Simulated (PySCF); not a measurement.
A GIAO shielding run with PySCF 2.14 (density fitting, non-relativistic, gas phase) on `CC[Si@@H](F)C/C=C/F`, C5H10F2Si:

```
$ OMP_NUM_THREADS=1 python probes_run.py task.json out

{"job": {"kind": "nmr", "xc": "PBE0", "basis": "pcSseg-1"}, "charge": 0, "multiplicity": 1}
C     -2.843941    -0.014385     0.237314
C     -1.387778     0.372912    -0.016980
Si    -0.260477    -1.128455    -0.288566
F     -0.814699    -1.937727    -1.579251
C      1.517336    -0.604053    -0.747962
C      2.193601     0.134929     0.348021
C      2.487650     1.419610     0.291466
F      3.077046     2.060373     1.322125
H     -2.932144    -0.600216     1.149002
H     -3.467361     0.872086     0.338537
H     -3.228016    -0.611360    -0.586093
H     -1.025928     0.969600     0.821652
H     -1.347385     1.022522    -0.894879
H     -0.300964    -2.117623     0.780730
H      2.089083    -1.503496    -0.979511
H      1.498979     0.010423    -1.648840
H      2.436394    -0.422282     1.241195
H      2.299844     2.083459    -0.539577
```

Hardware: 1 thread of an Arm Neoverse V2, shared host. The job also computes population analyses, field gradients.

(1) How large is the calculation?

(2) How long does it take, and how much memory does it need?

Results:

(1) 72 electrons, 193 basis functions and 1022 auxiliary functions.

(2) 30 s of wall time, with 13 SCF cycles and 4 response iterations; peak memory 0.85 GiB. Times on a shared host scatter by some tens of per cent.
